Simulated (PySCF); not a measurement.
**Vertical excitation energies**

Compound: C3H9NSi.
InChI=1S/C3H9NSi/c1-3-4-5-2/h3H,5H2,1-2H3/b4-3+

Method: TDDFT wB97X-D/def2-SVPD, vertical, gas phase, core orbitals frozen in the response (PySCF). One conformer (not necessarily the lowest) at the GFN2-xTB geometry, without solvent, vibrations or thermal averaging. Torsions of this conformer, `[CH3:1]/[CH:2]=[N:3]/[SiH2:4][CH3:5]`: C2–N3–Si4–C5 124°.

Problem. What does the calculation give for the low-lying excited states?

Solution. 

```
state  E (eV)  E (kJ/mol)  λ (nm)       f  |μ| (D)  main configurations (H = HOMO, L = LUMO)
   S1    4.33         418   286.1  0.0003     0.14                                 H→L (96%)
   S2    6.65         641   186.6   0.045     1.33                               H→L+1 (83%)
   S3    7.26         701   170.7   0.035     1.13                  H→L+2 (65%), H→L+4 (15%)
   S4    7.58         732   163.5   0.397     3.72                  H-1→L (80%), H→L+3 (10%)
   S5    7.74         747   160.1   0.055     1.37     H→L+4 (42%), H→L+3 (16%), H-1→L (12%)
   S6    7.92         764   156.6   0.156     2.28     H→L+3 (57%), H→L+4 (17%), H-2→L (12%)
   S7    8.04         776   154.2   0.078     1.60                               H-2→L (72%)
   S8    8.22         793   150.8   0.115     1.92                  H→L+5 (64%), H→L+6 (23%)
```

Triplets, Tamm–Dancoff:

```json
{"state": "T1", "E (eV)": "3.81", "λ (nm)": "325.1", "main configurations (H = HOMO, L = LUMO)": "H→L (95%)"}
{"state": "T2", "E (eV)": "5.22", "λ (nm)": "237.6", "main configurations (H = HOMO, L = LUMO)": "H-1→L (67%), H-3→L (21%)"}
{"state": "T3", "E (eV)": "6.45", "λ (nm)": "192.1", "main configurations (H = HOMO, L = LUMO)": "H→L+1 (71%), H→L+2 (13%)"}
```

The lowest singlet comes at 286 nm (418 kJ/mol) in the ultraviolet; it is dark (f under 0.0005); its leading configuration is HOMO→LUMO (96%). The strongest level in the table is S4 at 7.58 eV (164 nm, f = 0.397). Löwdin shares by element: HOMO nitrogen 57%, carbon 20% or more, silicon 10%; LUMO carbon 44% or more, nitrogen 30%, silicon 7% (atoms not listed hold the other 18%). Of the 8 states listed, 7 reach f = 0.01 and 1 stays under 0.0005. The oscillator strengths of these states sum to 0.882; summed over the whole spectrum of an exact calculation they would give the number of electrons, 48 (Thomas–Reiche–Kuhn). The listed states span 3.89 eV, and the widest gap between neighbours is 2.31 eV (S1 to S2). The window holds the lowest 8 singlets.

Time: 40 s wall; peak memory 0.80 GiB. Hardware: an Arm Neoverse N1 with one thread, no GPU, shared host.
